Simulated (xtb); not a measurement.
xtb input (GFN2-xTB):

```bash
xtb mol.xyz --gfn 2 --ohess tight --chrg -1 --uhf 0
```
mol.xyz:
```
11

C      2.24619916    -0.14328616     0.57883770
Si     0.70164630     0.74758503    -0.28215285
B     -1.11810369    -0.18758085    -0.11828579
O     -2.20033952     0.27723033    -0.65734061
O     -1.06165577    -1.45644329     0.59554709
H      2.38079999    -1.14207922     0.13658594
H      3.13144317     0.46254595     0.46680998
H      1.99109351    -0.28129049     1.68072901
H      1.20611419     0.98796300    -1.67755799
H      0.67448438     2.11847479     0.33882754
H     -1.90543124    -1.80871994     0.56871524
```

End of the output:

```
   ------------------------------------------------------------------------

         :::::::::::::::::::::::::::::::::::::::::::::::::::::
         ::                  THERMODYNAMIC                  ::
         :::::::::::::::::::::::::::::::::::::::::::::::::::::
         :: total free energy         -16.513833895508 Eh   ::
         ::.................................................::
         :: total energy              -16.553513346276 Eh   ::
         :: zero point energy           0.071690897107 Eh   ::
         :: G(RRHO) w/o ZPVE           -0.032011446338 Eh   ::
         :: G(RRHO) contrib.            0.039679450768 Eh   ::
         :::::::::::::::::::::::::::::::::::::::::::::::::::::

optimized geometry written to: xtbopt.xyz

           -------------------------------------------------
          | TOTAL ENERGY              -16.553513346276 Eh   |
          | TOTAL ENTHALPY            -16.472990108109 Eh   |
          | TOTAL FREE ENERGY         -16.513833895508 Eh   |
          | GRADIENT NORM               0.000332971175 Eh/α |
          | HOMO-LUMO GAP               3.466450663380 eV   |
           -------------------------------------------------

------------------------------------------------------------------------
------------------------------------------------------------------------
 total:
 SCF:
 ANC optimizer:
Note: The following floating-point exceptions are signalling: IEEE_UNDERFLOW_FLAG IEEE_DENORMAL
normal termination of xtb
 analytical hessian:
```
